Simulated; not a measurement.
Q: The mean radii <r> (bohr) of the occupied orbitals of an atom or ion are listed with their occupations. Method: Dirac Kohn-Sham, LB94 model potential, spin-unpolarised, spherical densities, finite nucleus; Fermi nuclear charge, rms radius of each element as measured or else 0.836 A^(1/3) + 0.57 fm; computed with a radial shooting solver on a logarithmic mesh with Libxc functionals.

orbital  occ.      <r>
1s1/2       2  0.01300
2s1/2       2  0.05369
2p1/2       2  0.04320
2p3/2       4  0.05385
3s1/2       2   0.1398
3p1/2       2   0.1309
3p3/2       4   0.1499
3d3/2       4   0.1289
3d5/2       6   0.1344
4s1/2       2   0.3014
4p1/2       2   0.2984
4p3/2       4   0.3344
4d3/2       4   0.3278
4d5/2       6   0.3381
4f5/2       6   0.3190
4f7/2       8   0.3237
5s1/2       2   0.5736

Name the element and its charge. Open shells, if any, fill j = l - 1/2 first.

A: Z = 95, americium, charge +33: Am33+ in [Kr] 4d10 4f14 5s2. The 1s radius gives Z: for a bare nucleus <r> = (2 gamma + 1)/(2Z) with gamma = sqrt(1 - (Z/c)^2), 0.01285 bohr for Z = 95, and screening makes it slightly larger (0.01300 here). The occupations add up to 62, and the charge is Z minus that.

Time and hardware: the run behind this took 0.09 s of wall time on one thread (processor not recorded).
